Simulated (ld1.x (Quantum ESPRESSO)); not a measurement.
## PBEsol PAW dataset for cobalt (Co), fully relativistic all-electron reference.

cobalt, PAW, made with ld1.x (Quantum ESPRESSO) 7.5 (PBEsol, fully relativistic). Core [Ne] 3s2, reference 3p6 3d7 4s2 4p0. Waves: 4s (bound): rcut 2.05, rcutus 2.20 bohr; 4s channel at 2.3 Ry: rcut 2.05, rcutus 2.20 bohr; 3p (bound): rcut 1.30, rcutus 1.50 bohr; 4p (bound, empty): rcut 1.30, rcutus 1.50 bohr; 3d (bound): rcut 1.20, rcutus 1.55 bohr; 3d channel at 0.45 Ry: rcut 1.20, rcutus 1.55 bohr. Local part: all-electron potential smoothed inside 1.70 bohr (lloc = -1). Core correction: Bessel-smoothed model core inside 0.90 bohr. Augmentation charge: BESSEL, radius 1.10 bohr.

Open shells are filled in proportion to 2j + 1 (rel_dist='average').

Calculated quality:

```
Configuration tests : test run stopped at test 4 of 7 (negative rho), 1 before it not solved; not counted: 3p6 3d6 4s0 4p0 (solver errors, printed error -1984 eV)
```

The ghost test of this file was not conclusive.

Generation and tests took about 1.7 s on one core of a shared server CPU.
